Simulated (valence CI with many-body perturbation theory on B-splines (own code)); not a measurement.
# Cn99+: magnetic and hyperfine properties of the levels

Calculated by valence CI with perturbative core correlation (CI+MBPT): three valence electrons over a frozen Dirac-Fock core [Ne], radial functions for each j: 11 s, 11 p, 10 d, 8 f, 5 g, 2 h, with the one-electron correlation potential Σ1, the two-electron term Σ2, the three-electron term Σ3, Breit, model QED; selected CI, second order for the rest, scaled by the run's own slope (own B-spline code, finite nucleus).

No measured spectrum was set against this ion. As an estimate, large intervals hold to a few tenths of a per cent, small ones and those within an open d or f shell to about a per cent. The start configuration was taken from a lighter ion of the sequence.

A/g_I is the dipole constant over the nuclear g factor μ/I (μ in nuclear magnetons, uniformly magnetised nucleus), B/Q the quadrupole constant per barn. Both hold the static response of the core; the bare values leave it out. Large factors of s and p1/2 electrons are usually good to 5 to 10 %; those of open d and f shells near neutrality can be off by tens of per cent, and small factors of p3/2, d and f electrons come from cancelling terms and can be off by a factor of two or in sign, in half-filled shells by more. B is blank for J = 1/2, where it vanishes, and for nearly pure S terms. Energies count from the lowest level.

Levels are named by their leading jj configuration (3d3/2^4 stands for four electrons in 3d with j = 3/2), which in mixed levels can hold well under half, so a name can repeat and another be missing. Letters in brackets count levels of one name in rising energy.

| Level | E (eV) | g | A/g_I (MHz) | A/g_I bare | B/Q (MHz/b) | B/Q bare |
| --- | --- | --- | --- | --- | --- | --- |
| (3s^2 3p1/2) J=1/2 | 0.0 | 0.612 | 2.99e+07 | 2.95e+07 |  |  |
| (3s 3p1/2^2) J=1/2 | 327.6 | 1.976 | 6.82e+07 | 6.70e+07 |  |  |
| (3s^2 3p3/2) J=3/2 | 3027.9 | 1.299 | 981000 | 969000 | 2240000 | 2220000 |
| (3s 3p1/2 3p3/2) J=3/2 [a] | 3296.7 | 1.562 | 1.12e+07 | 1.11e+07 | 1860000 | 1840000 |
| (3s 3p1/2 3p3/2) J=5/2 | 3328.9 | 1.295 | 2.02e+07 | 1.99e+07 | 2100000 | 2080000 |
| (3s 3p1/2 3p3/2) J=3/2 [b] | 3353.3 | 0.962 | 3890000 | 3860000 | 714000 | 711000 |
| (3s 3p1/2 3p3/2) J=1/2 | 3380.7 | 1.299 | -3.11e+07 | -3.06e+07 |  |  |
| (3s^2 3d3/2) J=3/2 | 3438.7 | 0.832 | 135000 | 167000 | 662000 | 664000 |
| (3s 3p1/2 3d3/2) J=3/2 [a] | 3649.2 | 0.580 | -4320000 | -4210000 | 519000 | 523000 |
| (3s 3p1/2 3d3/2) J=5/2 | 3684.8 | 0.977 | 1.99e+07 | 1.96e+07 | 345000 | 354000 |
| (3p1/2^2 3p3/2) J=3/2 | 3688.0 | 1.160 | 5660000 | 5580000 | 1500000 | 1490000 |
| (3s 3p1/2 3d3/2) J=1/2 | 3738.2 | 0.413 | -3.19e+07 | -3.13e+07 |  |  |
| (3s 3p1/2 3d3/2) J=3/2 [b] | 3764.1 | 1.235 | 1.34e+07 | 1.32e+07 | 762000 | 759000 |
| (3s^2 3d5/2) J=5/2 | 3959.6 | 1.169 | 248000 | 257000 | 410000 | 410000 |
| (3p1/2^2 3d3/2) J=3/2 | 4043.8 | 0.763 | 534000 | 546000 | 415000 | 423000 |
| (3s 3p1/2 3d5/2) J=5/2 [a] | 4234.4 | 1.333 | 5640000 | 5560000 | 383000 | 384000 |
| (3s 3p1/2 3d5/2) J=7/2 | 4262.0 | 1.203 | 1.42e+07 | 1.40e+07 | 271000 | 273000 |
| (3s 3p1/2 3d5/2) J=5/2 [b] | 4280.8 | 1.012 | 336000 | 359000 | 347000 | 347000 |
| (3s 3p1/2 3d5/2) J=3/2 | 4284.8 | 1.112 | -1.92e+07 | -1.89e+07 | 215000 | 215000 |
| (3p1/2^2 3d5/2) J=5/2 | 4623.3 | 1.169 | 166000 | 192000 | 352000 | 353000 |
| (3s 3p3/2^2) J=5/2 | 6344.2 | 1.425 | 1.45e+07 | 1.42e+07 | 152000 | 151000 |
| (3s 3p3/2^2) J=1/2 | 6409.4 | 1.937 | 6.84e+07 | 6.73e+07 |  |  |
| (3s 3p3/2^2) J=3/2 | 6421.0 | 1.169 | -1.25e+07 | -1.23e+07 | -126000 | -125000 |
| (3s 3p3/2 3d3/2) J=5/2 [a] | 6678.8 | 1.185 | 1.08e+07 | 1.06e+07 | 128000 | 127000 |
| (3p1/2 3p3/2^2) J=3/2 | 6697.7 | 1.405 | 3330000 | 3280000 | -165000 | -166000 |
| (3s 3p3/2 3d3/2) J=1/2 [a] | 6717.1 | 2.065 | 4.46e+07 | 4.38e+07 |  |  |
| (3s 3p3/2 3d3/2) J=3/2 [a] | 6720.7 | 1.214 | -1530000 | -1500000 | 149000 | 144000 |
| (3s 3p3/2 3d3/2) J=7/2 | 6729.0 | 1.172 | 1.04e+07 | 1.02e+07 | 2650000 | 2640000 |
| (3p1/2 3p3/2^2) J=1/2 | 6730.1 | 0.648 | 1.04e+07 | 1.02e+07 |  |  |
| (3s 3p3/2 3d3/2) J=5/2 [b] | 6737.5 | 1.099 | 1500000 | 1500000 | 1390000 | 1380000 |
| (3s 3p3/2 3d3/2) J=3/2 [b] | 6784.8 | 1.007 | 3790000 | 3740000 | -1080000 | -1060000 |
| (3s 3p3/2 3d3/2) J=5/2 [c] | 6801.7 | 0.997 | -243000 | -218000 | 843000 | 845000 |
| (3s 3p3/2 3d3/2) J=1/2 [b] | 6818.4 | 0.607 | 2.15e+07 | 2.12e+07 |  |  |
| (3p1/2 3p3/2 3d3/2) J=5/2 [a] | 7017.3 | 0.938 | 7120000 | 7020000 | -157000 | -153000 |
| (3p1/2 3p3/2 3d3/2) J=3/2 [a] | 7033.9 | 0.848 | 4180000 | 4140000 | -1240000 | -1230000 |
| (3p1/2 3p3/2 3d3/2) J=1/2 [a] | 7040.5 | 0.157 | 1.50e+07 | 1.48e+07 |  |  |
| (3p1/2 3p3/2 3d3/2) J=7/2 | 7048.0 | 0.978 | 4890000 | 4830000 | 2610000 | 2600000 |
| (3s 3d3/2^2) J=3/2 | 7082.0 | 0.822 | -8110000 | -7950000 | 124000 | 121000 |
| (3p1/2 3p3/2 3d3/2) J=5/2 [b] | 7087.3 | 1.071 | 1210000 | 1210000 | 1630000 | 1620000 |
| (3p1/2 3p3/2 3d3/2) J=1/2 [b] | 7094.9 | 1.710 | 2.21e+07 | 2.17e+07 |  |  |

Cost: the calculation behind this needed 93 s (wall time) on one thread of Intel Xeon Platinum 8259CL (Skylake/Cascade Lake). The host was shared with other jobs.
